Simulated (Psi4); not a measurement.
Here is a job for Psi4.
```
memory 2 GB

molecule mol {
1 2
  C    -0.000000   -0.000000   -0.483132
  N     0.000000    0.000000    0.641668
  H    -0.000000   -0.000000   -1.592882
}

set basis 6-311g**
set reference uhf
set freeze_core true
set mp2_type conv
set scf_type pk
set puream true
set d_convergence 1e-8

energy('mp2')
print_variables()
```

Question: What does this run give for the MP2 correlation energy, total energy, number of basis functions, SCF-reference <S^2>, nuclear repulsion energy?

Answer: 
| Item | Value |
|---|---|
| MP2 correlation energy | -0.2307 Eh |
| total energy | -92.6732 Eh |
| number of basis functions | 42 |
| SCF-reference <S^2> | 1.020 |
| nuclear repulsion energy | 24.2782 Eh |

These values belong to the state on which the SCF converged, which isn't shown to be the lowest.
